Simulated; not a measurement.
Fr19+, configuration [Xe] 4f14.

All-electron calculation, non-relativistic Kohn-Sham, LDA (Slater exchange, Perdew-Wang correlation), spin-unpolarised, spherical densities, point nucleus; relativity is left out, which matters for an element this heavy. Program: a radial shooting solver on a logarithmic mesh with Libxc functionals.

Energy parts (Ry):
total: -44690.8923
kinetic: 44679.0603
electron-nucleus: -104106.1452
Hartree: 15481.9362
exchange-correlation: -745.7436

Orbitals (lengths in bohr, moments of r in powers of bohr):
| orbital | occ. | eigenvalue (Ry) | <r^2> |
|---|---|---|---|
| 1s | 2 | -6597.132 | 0.0004043 |
| 2s | 2 | -1153.953 | 0.006235 |
| 2p | 6 | -1115.381 | 0.004584 |
| 3s | 2 | -305.7763 | 0.03792 |
| 3p | 6 | -287.1102 | 0.03468 |
| 3d | 10 | -252.1908 | 0.02638 |
| 4s | 2 | -94.87031 | 0.1733 |
| 4p | 6 | -86.44137 | 0.1749 |
| 4d | 10 | -70.77234 | 0.1758 |
| 4f | 14 | -49.23111 | 0.1711 |
| 5s | 2 | -39.72887 | 0.6816 |
| 5p | 6 | -36.36824 | 0.7284 |
| 5d | 0 | -30.38818 | 0.8402 |
| 6s | 0 | -21.85372 | 2.012 |

The highest occupied level is 5p at -494.82 eV. The density falls to 0.001 e/bohr^3 at r = 1.80 bohr. Summed over all electrons, <r^2> = 11.87 bohr^2, which gives a Langevin (diamagnetic) susceptibility term of -9.4 x 10^-6 cm^3/mol. For comparison, the ionisation energy in NIST's Atomic Spectra Database is 530 eV (theoretical). In exact Kohn-Sham theory the highest level is minus the ionisation energy, but local and semilocal functionals leave it too shallow, through self-interaction and a potential that decays too fast; potentials with the right tail come closer. The electron density at the nucleus is 4.737e+05 e/bohr^3. Virial ratio -V/T = 2.00026.

The calculation behind this took 0.16 s of wall time on one thread (processor not recorded).
